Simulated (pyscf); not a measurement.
Structures and frequencies: ωB97X-D3(BJ)/def2-SVP in PySCF.

Problem. Estimate by transition-state theory (the high-pressure limit) the rate constant of F–CH(F)–O–SiH₂–O–SiH₃ -> O=CH–F + F–SiH₂–O–SiH₃ (singlet surface; C–F, O–Si broken, F–Si formed) at 900 K, with ωB97M-D3(BJ)/def2-TZVP energies (ideal gas, 1 atm, RRHO with modes under 100 cm⁻¹ raised to 100, one conformer, R ln 2 for chiral ones without a mode under 150 cm⁻¹; no tunnelling).

Solution. The electronic barrier is 31.4 kcal/mol and the thermal terms add -0.2, so ΔG‡ = 31.3 kcal/mol. With k_BT/h = 1.88e+13 s⁻¹ and RT = 1.788 kcal/mol, k = 4.7e+05 s⁻¹, a half-life of 1.5e-06 s through this channel alone. Wigner's tunnelling factor for 397i cm⁻¹ would be 1.02. A shift of 1 kcal/mol in the barrier changes k by a factor 1.7. This is the saddle that the search found; another between the same sides may lie lower.
